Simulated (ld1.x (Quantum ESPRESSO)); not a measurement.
Pseudopotential generation for bromine: TM, LDA (PZ), scalar-relativistic.

Input for ld1.x (Quantum ESPRESSO) 7.5:

```
&input
   title='Br', zed=35., rel=1, dft='PZ', iswitch=3,
   config='[Ar] 3d10 4s2 4p4.5',
   nld=3, rlderiv=1.65, eminld=-7.0, emaxld=5.0, deld=0.02
 /
 &inputp
   pseudotype=2, tm=.true., lloc=1,
   nlcc=.false.,
   file_pseudopw='Br.UPF', file_wfcaegen='ae.wfc', file_wfcncgen='nc.wfc', file_beta='beta', file_chi='chi'
 /
3
4S  1  0   2.00   0.00  1.40  1.40  0.0
3D  3  2  10.00   0.00  0.50  0.50  0.0
4P  2  1   4.50   0.00  1.50  1.50  0.0
 &test
   configts(1)='3d10 4s2 4p4.5'
 /
```

Command:

```bash
ld1.x < Br.in > Br.out
```

Resulting log (shortened: banner, matrices, multipoles, cross overlaps and the repeated all-electron block are left out):

```
[... start of the log left out ...]
     Ekin =    5316.703276 Ry,    2658.351638 Ha,   72337.433193 eV
     Encl =  -12546.698153 Ry,   -6273.349077 Ha, -170706.524777 eV
     Eh   =    2201.308887 Ry,    1100.654443 Ha,   29950.333181 eV
     Exc  =    -177.162498 Ry,     -88.581249 Ha,   -2410.418576 eV

     normalization and overlap integrals

     s(1S/1S) =  1.000000  <r> =   0.0428  <r2> =    0.0025  r(max) =   0.0279
     s(2S/2S) =  1.000000  <r> =   0.1898  <r2> =    0.0425  r(max) =   0.1604
     s(2P/2P) =  1.000000  <r> =   0.1656  <r2> =    0.0336  r(max) =   0.1280
     s(3S/3S) =  1.000000  <r> =   0.5526  <r2> =    0.3514  r(max) =   0.4817
     s(3P/3P) =  1.000000  <r> =   0.5649  <r2> =    0.3741  r(max) =   0.4817
     s(3D/3D) =  1.000000  <r> =   0.5906  <r2> =    0.4331  r(max) =   0.4305
     s(4S/4S) =  1.000000  <r> =   1.6504  <r2> =    3.1213  r(max) =   1.4115
     s(4P/4P) =  1.000000  <r> =   2.0246  <r2> =    4.7890  r(max) =   1.6399

     ------------------------ End of All-electron run ------------------------

     --------------------- Generating NC pseudopotential ---------------------

      Generating local pot.: lloc=1, matching radius rcloc =   1.5000

      Wfc   4S  rcut= 1.411  Using Troullier-Martins method

      Wfc   3D  rcut= 0.494  Using Troullier-Martins method

     ------------------- End of pseudopotential generation -------------------

     Computing logarithmic derivative in   1.65024

 %%%%%%%%%%%%%%%%%%%%%%%%%%%%%%%%%%%%%%%%%%%%%%%%%%%%%%%%%%%%%%%%%%%%%%%%%%%%%%
     Error in routine run_pseudo (1):
     Errors in PS-KS equation
 %%%%%%%%%%%%%%%%%%%%%%%%%%%%%%%%%%%%%%%%%%%%%%%%%%%%%%%%%%%%%%%%%%%%%%%%%%%%%%

     stopping ...
```

The run stopped because the pseudo-atom solver did not find the valence states with the expected number of nodes, which is the usual sign of a ghost state.

The run took about 0.4 s on one core of a shared server CPU.
